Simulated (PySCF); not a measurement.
HAl, charge +1, doublet, geometry from GFN2-xTB (such geometries of metal compounds can be far from the true shape) (a state made from the parent by changing its charge; the spin is typed, not shown lowest).

The PySCF input:
```python
from pyscf import gto, scf, dft, solvent

mol = gto.M(
    atom='''
Al   -0.000000   -0.000000   -0.111881
H     0.000000    0.000000    1.454449
''',
    basis='6-31+g*',
    charge=1,
    spin=1,
    verbose=4,
)

mf = dft.UKS(mol)
mf.xc = 'pbe'
mf = mf.ddCOSMO()
mf.with_solvent.eps = 8.93
mf.kernel()
```

Problem. What does this run give for the number of basis functions, total energy, Mulliken (on the basis functions themselves) charges in atom order, nuclear repulsion energy, <S^2>, HOMO energy?

Solution. 
- number of basis functions = 24
- total energy = -242.6106 Eh
- Mulliken (on the basis functions themselves) charges in atom order = Al1 0.95, H2 0.05
- nuclear repulsion energy = 4.3920 Eh
- <S^2> = 0.754
- HOMO energy = -8.02 eV

These values belong to the state on which the SCF converged, which isn't shown to be the lowest.
